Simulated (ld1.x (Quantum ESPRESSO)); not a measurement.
Plane-wave convergence, RRKJ potential for Ac

| Property | Result |
| --- | --- |
| Element | actinium (Ac) |
| Generator | ld1.x (Quantum ESPRESSO) 7.5 |
| Type | norm-conserving RRKJ (Kleinman–Bylander form) |
| Functional | PBE |
| Relativity | scalar-relativistic |
| Frozen core | [Xe] 4f14 5d10 |
| Valence charge | 11 |
| Reference configuration | 6s2 6p6 6d1 7s2 7p0 |
| Partial waves | 6s (bound): rc 1.74 bohr; 6p (bound): rc 2.55 bohr; 5f channel at -0.05 Ry: rc 2.85 bohr; 6d (bound): rc 2.85 bohr |
| Local potential | the d channel |
| Core correction | a·sin(br)/r model core, default radius (core density twice the valence density) |
| rho0 | 0.001 |

Occupied shells without a wave of their own: 7s. They enter only through the test configuration that unscreens the potential, and ld1.x also counts them in the model core charge.

The pseudo-atom Hamiltonian at the reference potential is diagonalised in spherical Bessel functions j_l(qr) that vanish at 20 bohr, with q² up to the cutoff. All-electron valence levels (Ry): 6s -2.9832, 7s -0.2899, 6p -1.4789, 7p -0.0871, 6d -0.1655.

Task: How do the lowest levels (Ry) of each channel move with the cutoff, and are there ghosts?

Result:

```
cutoff (Ry)     s #1     s #2     s #3     p #1     p #2    f #1     d #1    d #2  Σ f·Δε (mRy)
          8  -2.6199  -0.2998  -0.0056  -1.4394  -0.0861  0.0877  -0.1648  0.0451         981.5
         12  -2.8170  -0.3040  -0.0059  -1.4538  -0.0865  0.0874  -0.1652  0.0451         492.0
         18  -2.9330  -0.3075  -0.0061  -1.4763  -0.0879  0.0752  -0.1655  0.0450         117.8
         25  -2.9385  -0.3076  -0.0061  -1.4787  -0.0881  0.0041  -0.1655  0.0450          92.0
         40  -2.9686  -0.3081  -0.0062  -1.4789  -0.0881  0.0026  -0.1655  0.0450          29.8
         50  -2.9809  -0.3083  -0.0062  -1.4789  -0.0881  0.0026  -0.1655  0.0450           4.9
         60  -2.9829  -0.3084  -0.0062  -1.4789  -0.0881  0.0026  -0.1655  0.0450           0.7
         80  -2.9831  -0.3084  -0.0062  -1.4789  -0.0881  0.0026  -0.1655  0.0450           0.3
        400  -2.9832  -0.3084  -0.0062  -1.4789  -0.0881  0.0026  -0.1655  0.0450           0.0
```

Result: no extra level below or beside the all-electron valence levels (s, p, f, d tested); 10 mRy is reached at 50 Ry and 1 mRy at 60 Ry.

ld1.x takes every shell without a wave as core, so the model core holds the 7s electrons as well and exchange and correlation see them twice. This cancels in the reference configuration, but the file is broken for other ones, and its errors say nothing about a proper core correction. Its largest configuration-test error is -6593 meV.

Cost: the calculation behind this needed 3.2 s of wall time on one thread (processor not recorded).
